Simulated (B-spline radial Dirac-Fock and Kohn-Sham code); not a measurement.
**The At atom: differential elastic cross section for positrons at 14.9 keV**

The computed values come from a radial B-spline solver: relativistic (Dirac) partial waves in the static field of the Dirac-Fock atom, without polarisation or absorption potentials.

Input of the calculation (task.json; shells as n, l, electrons):

```json
{"items": [{
  "Z": 85,
  "q": 0,
  "cfg": [[1, 0, 2], [2, 0, 2], [2, 1, 6], [3, 0, 2], [3, 1, 6], [3, 2, 10], [4, 0, 2], [4, 1, 6], [4, 2, 10], [4, 3, 14], [5, 0, 2], [5, 1, 6], [5, 2, 10], [6, 0, 2], [6, 1, 5]],
  "A": 210,
  "rrms": 5.5391,
  "do": "elastic",
  "energies": [[14900.0, 1]],
  "theta": [5, 10, 15, 20, 25, 30, 35, 40, 45, 50, 55, 60, 65, 70, 75, 80, 85, 90, 95, 100, 105, 110, 115, 120, 125, 130, 135, 140, 145, 150, 155, 160, 165, 170, 175]
}]}
```

Launch: `python xray2_run.py task.json out`

| θ (°) | dσ/dΩ (a₀²/sr) |
| --- | --- |
| 5 | 17.9 |
| 10 | 2.32 |
| 15 | 0.680 |
| 20 | 0.278 |
| 25 | 0.141 |
| 30 | 0.0812 |
| 35 | 0.0502 |
| 40 | 0.0328 |
| 45 | 0.0224 |
| 50 | 0.0159 |
| 55 | 0.0117 |
| 60 | 0.00881 |
| 65 | 0.00683 |
| 70 | 0.00541 |
| 75 | 0.00437 |
| 80 | 0.00360 |
| 85 | 0.00301 |
| 90 | 0.00256 |
| 95 | 0.00220 |
| 100 | 0.00192 |
| 105 | 0.00169 |
| 110 | 0.00150 |
| 115 | 0.00135 |
| 120 | 0.00123 |
| 125 | 0.00112 |
| 130 | 0.00104 |
| 135 | 0.000969 |
| 140 | 0.000910 |
| 145 | 0.000862 |
| 150 | 0.000823 |
| 155 | 0.000791 |
| 160 | 0.000766 |
| 165 | 0.000747 |
| 170 | 0.000734 |
| 175 | 0.000726 |

The total elastic cross section is 2.75 a₀², the first transport cross section 0.0554 a₀² and the second, weighted with (3/2) sin²θ, 0.121 a₀². The mean deflection is ⟨1 − cos θ⟩ = 0.0201, and 0.31 % of the collisions scatter beyond 90°.

Phase shifts modulo π (rad) for κ = −1 to −5: -1.556, -0.494, 0.219, 0.723, 1.098.
